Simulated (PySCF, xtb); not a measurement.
Acid–base and redox partners of C1CCO1. All species are isolated molecules in the gas phase. Strings in code marks are SMILES.

Quantity: electronic energy of isomers of C3H5O, doublet states, relative to `[CH]1CCO1`, in kcal/mol.

Level 1: PBE-D3(BJ)/def2-TZVP // B3LYP-D3(BJ)/def2-TZVP (PySCF)
Level 2: TPSSh-D3(BJ)/def2-TZVP // B3LYP-D3(BJ)/def2-TZVP (PySCF)
Level 3: GFN2-xTB (xtb)

| species | level 2 | level 3 |
|---|---|---|
| `[CH]1COC1` | 6.80 | 7.32 |

Problem. What does level 1 give for each?

Solution. 
- `[CH]1COC1`: 7.44
